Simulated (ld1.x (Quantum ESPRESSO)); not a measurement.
# What one change does to a pseudopotential (berkelium, TM)

ld1.x (Quantum ESPRESSO) 7.5 input, shortened:

```
&input
   title='Bk', zed=97., rel=1, dft='PBE', iswitch=3,
   config='[Rn] 5f9 6d0 7s2 7p0'
 /
 &inputp
   pseudotype=2, tm=.true., lloc=3,
   nlcc=.true., new_core_ps=.true., rcore=0.70
 /
4
7S  1  0   2.00   0.00  2.65  2.65  0.0
7P  2  1   0.00   0.00  3.10  3.10  0.0
6D  3  2   0.00   0.00  4.20  4.20  0.0
5F  4  3   9.00   0.00  1.35  1.35  0.0
 &test
   configts(1)='5f9 6d0 7s2 7p0'
 /
```

Change: core [Xe] 4f14 5d10, valence charge 19; reference 5f9 6s2 6p6 6d0 7s2 7p0; waves now 6p (bound): rc 1.65 bohr; 6d (bound): rc 4.00 bohr; 5f (bound): rc 1.55 bohr; 6s (bound): rc 1.65 bohr; local potential the s channel; core correction a·sin(br)/r model core, default radius (core density twice the valence density) (7s counted twice).

Cutoffs: the cutoffs (Ry, on a coarse ladder) from which the occupation-weighted sum of valence levels, in a spherical-Bessel basis at the reference potential, stays within 10 and 1 mRy of its value at 400 Ry; they do not see the model core or the augmentation charge, which bear on the density cutoff. Errors are all-electron minus pseudo energies relative to the spin-unpolarised reference configuration.

Task: What does the change do?

Result: The potential gets neither clearly harder nor softer (140 Ry and 160 Ry → 120 Ry and 180 Ry); the bound ghost in d, p, s disappears; the miss of the reference levels goes from 0.00 to 0.17 eV; the number of tests that count goes from 7 to 5. In the changed file ld1.x takes every shell without a wave as core, so the model core holds the 7s electrons as well and exchange and correlation see them twice. This cancels in the reference configuration, but the file is broken for other ones, and its errors say nothing about a proper core correction. Several settings change at once here, so the effects cannot be laid on one of them.

```tsv
quantity	base	changed
cutoff, loose	140 Ry	120 Ry
cutoff, tight	160 Ry	180 Ry
bound ghosts	s, p, d	none
largest miss of a reference level, eV	0.00	0.17
tests counted (converged, no solver errors)	7 of 7	5 of 7
```

Base: These tests converged, but a pseudo level misses the all-electron one widely, so the file describes the atom poorly there or has found another state: 5f8 6d0 7s0 7p0: empty 6d by 2.8 eV (a node warning on the way). Changed file: Tests not counted: 5f9 6s2 6p6 6d0 7s1 7p0 (solver errors, printed error -357 meV); 5f9 6s2 6p6 6d0 7s0 7p1 (pseudo-atom not self-consistent, printed error +95.8 eV). These tests converged, but a pseudo level misses the all-electron one widely, so the file describes the atom poorly there or has found another state: 5f9 6s2 6p6 6d0 7s0 7p0: empty 7p by 6.9 eV; 5f8 6s2 6p6 6d0 7s0 7p0: empty 7p by 11.7 eV; 5f9 6s2 6p5 6d0 7s2 7p0: empty 7p by 4.1 eV; 5f8 6s2 6p6 6d1 7s1 7p0: empty 7p by 3.9 eV. A true bound ghost makes a file unfit for plane-wave use even where its test errors are small: the radial tests pick states by their node count and pass the ghost by.

Of two timed runs behind this, the shorter needed 3.9 s of wall time and the longer 6.3 s, on one thread (processor not recorded).
